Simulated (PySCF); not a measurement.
# Ionisation energy of At⁷¹⁺ by level of theory

At⁷¹⁺ [Ne] 3s2 3p2 (3P) → At⁷²⁺ [Ne] 3s2 3p1 (2P), as a difference of total energies. Calculation: PySCF 2.14, in an uncontracted even-tempered set (19 s from 23 bohr⁻², ratio 2.2; 14 p from 30 bohr⁻², ratio 2.2; 5 d from 110 bohr⁻², ratio 2.4; 4 f from 170 bohr⁻², ratio 2.4; 4 g from 250 bohr⁻², ratio 2.4); scalar relativity by spin-free X2C-1e. Correlated levels: outer shells: 1s2 frozen; virtual orbitals above 40 to 60 times the deepest correlated orbital energy dropped. The calculations carry no spin-orbit coupling.

```
                method  ionisation energy (eV)
                   UHF                  8861.3
                   LDA                  8861.7
                   PBE                  8863.4
                  PBE0                  8863.2
                r2SCAN                  8864.3
                revPBE                  8863.3
                  BLYP                  8864.5
    MP2 (outer shells)                  8862.2
SCS-MP2 (outer shells)                  8862.0
```

Spin-orbit coupling is strong in these open shells (close to jj coupling). The scalar numbers leave it out and a first-order estimate fails, so it can dominate the gap to the real levels.

Breit and QED terms and the two-electron picture change are absent.

For comparison: 9330 ± 60 eV (theoretical estimate listed by NIST; NIST Atomic Spectra Database, ionization energies).
